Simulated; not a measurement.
Reactions of `O[SiH](F)[SiH2]F`.

Calculated with an electronic-structure code (gas phase, PBE0-D4/def2-TZVP geometries, no zero-point term in ΔE). CCSD(T)/CBS adds triple-zeta CCSD(T) − MP2 to the extrapolated MP2 energy (def2 sets, frozen cores). This one scheme is used for every species. DFT in def2-TZVPP. No spin–orbit coupling; open shells (•) take unrestricted orbitals. def2 core potentials past Kr. For Ge, I, In, Se outer-core shells are correlated without core-valence functions, which leaves a few kJ/mol of doubt a bond. Scalar relativity is left out up to krypton. One conformer a species, not always the lowest.

| reaction | CCSD(T)/CBS(def2) (kJ/mol) |
| --- | --- |
| `O[SiH](F)[SiH2]F` + HI → `O[SiH](I)[SiH2]F` + H–F | 45 |
| `O[SiH](F)[SiH2]F` → `O[SiH]F`• + `F[SiH2]`• | ? |
| `O[SiH](F)[SiH2]F` + `[NH2][GeH3]` → `O[SiH](F)[NH][GeH3]` + `F[SiH3]` | -113 |
| `O[SiH](F)[SiH2]F` + H₂ → `F[SiH2][SiH2]F` + H₂O | ? |
| `O[SiH](F)[SiH2]F` + NH₃ → `N[SiH](F)[SiH2]F` + H₂O | 35 |
| `O[SiH](F)[SiH2]F` + `[SiH3]C1=C[SiH2]O1` → `O[SiH](F)[SiH2][SiH3]` + `FC1=C[SiH2]O1` | 161 |
| `O[SiH](F)[SiH2]F` + `[F][In]([Cl])[SeH]` → `O[SiH](F)[SiH2]Cl` + `[F][In]([F])[SeH]` | 85 |
| `O[SiH](F)[SiH2]F` + H₂O → `O[SiH2][SiH](O)F` + H–F | 37 |
| `O[SiH](F)[SiH2]F` + `O[SiH](S)S` → `F[SiH2][SiH](F)S` + `O[SiH](O)S` | -7 |
| `O[SiH](F)[SiH2]F` + H₂S → `O[SiH](F)[SiH2]S` + H–F | ? |

Problem. Fill in the missing values. (Best estimate.)

Solution. The calculation gave: `O[SiH](F)[SiH2]F` → `O[SiH]F`• + `F[SiH2]`•: +339.7 kJ/mol; `O[SiH](F)[SiH2]F` + H₂ → `F[SiH2][SiH2]F` + H₂O: +88.0 kJ/mol; `O[SiH](F)[SiH2]F` + H₂S → `O[SiH](F)[SiH2]S` + H–F: +54.9 kJ/mol.

Largest T1 diagnostic: 0.015, for `[F][In]([F])[SeH]`.

Wall times of runs on species here (2 to 12 atoms): PBE0-D4/def2-TZVPP single point (26 runs), 0.05 to 6 s each on 2 to 4 threads; PBE0-D4/def2-TZVP vibrational analysis (22 runs), 0.15 s to 2.8 min each on 2 to 4 threads, plus one NVIDIA H100 GPU for one of the runs. They ran on various AMD EPYC, Arm Neoverse and Intel Xeon processors (where recorded). Some hosts and some GPUs were shared with other jobs. The program was a development build.
